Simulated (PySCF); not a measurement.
Geometry:
```tsv
atom	x (Å)	y (Å)	z (Å)
C1	-2.469	0.728	0.412
C2	-1.879	-0.489	-0.302
C3	-2.681	-0.848	-1.547
O4	-0.544	-0.255	-0.737
C5	0.398	-0.203	0.277
C6	0.924	1.096	0.769
C7	1.809	0.210	-0.094
Si8	3.326	-0.716	0.563
C9	2.052	0.632	-1.469
O10	3.084	0.360	-2.035
H11	-2.458	1.587	-0.255
H12	-3.495	0.522	0.704
H13	-1.893	0.967	1.303
H14	-1.876	-1.346	0.394
H15	-2.225	-1.698	-2.048
H16	-2.687	-0.006	-2.233
H17	-3.703	-1.099	-1.276
H18	0.312	-1.021	0.994
H19	0.543	1.997	0.310
H20	1.189	1.198	1.811
H21	3.531	-1.928	-0.221
H22	3.005	-1.073	1.952
H23	4.468	0.190	0.540
H24	1.256	1.213	-1.967
```

- σ from GIAO-PBE0/pcSseg-1
- geometry from GFN2-xTB
- program: PySCF 2.14.0 with density-fitted response routines
- one averaged value for each set of equivalent atoms, in vacuum, non-relativistic, a single conformation

δ = σ(ref) − σ, references computed at the same level: 13C (σ = 186.93 ppm) vs TMS.

Question: Do the 13C shifts follow the atomic charges (in e)? Tabulate both.

Answer: 
| atoms | hybridisation | δ (ppm) | σ para (ppm) | Hirshfeld | IAO | Mulliken | ESP-fitted |
| --- | --- | --- | --- | --- | --- | --- | --- |
| C9 | sp2 | 210.6 | -274 | +0.12 | +0.27 | +0.41 | +0.39 |
| C2 | sp3 | 78.5 | -133 | +0.06 | +0.11 | -0.08 | +0.64 |
| C5 | sp3 | 67.1 | -125 | +0.04 | +0.09 | +0.19 | +0.09 |
| C7 | sp3 | 26.1 | -104 | -0.10 | -0.32 | -0.71 | -0.03 |
| C3 | sp3 | 25.8 | -86 | -0.12 | -0.42 | -0.21 | -0.62 |
| C1 | sp3 | 23.3 | -87 | -0.13 | -0.44 | -0.24 | -0.60 |
| C6 | sp3 | 22.4 | -91 | -0.09 | -0.30 | -0.11 | -0.47 |

Correlation coefficients of δ with charge over these carbons: Hirshfeld +0.88, IAO +0.85, Mulliken +0.75, ESP-fitted +0.67; with the paramagnetic shielding -0.99. Among the 6 sp3 carbons alone: Hirshfeld +0.98, IAO +0.97, Mulliken +0.57, ESP-fitted +0.88. With so few points, grouped by hybridisation, these coefficients are fragile. Charge is one influence among several: hybridisation and low-lying excitations act through the paramagnetic term.

Shifts are as computed. Against solution values, carbons near 30 ppm lie about +3 ppm off and those near 130 ppm about +5 ppm. Of 1309 compounds with measured shifts, 239 miss one by over three times the rms of a fit or turn the order of signals round; such compounds aren't used in these exercises.

The PBE0/pcSseg-1 NMR shielding run behind this (24 atoms in its input) took 66 s of wall time on one thread of Arm Neoverse V2, with a peak memory of 1.2 GiB. The host was shared with other jobs.
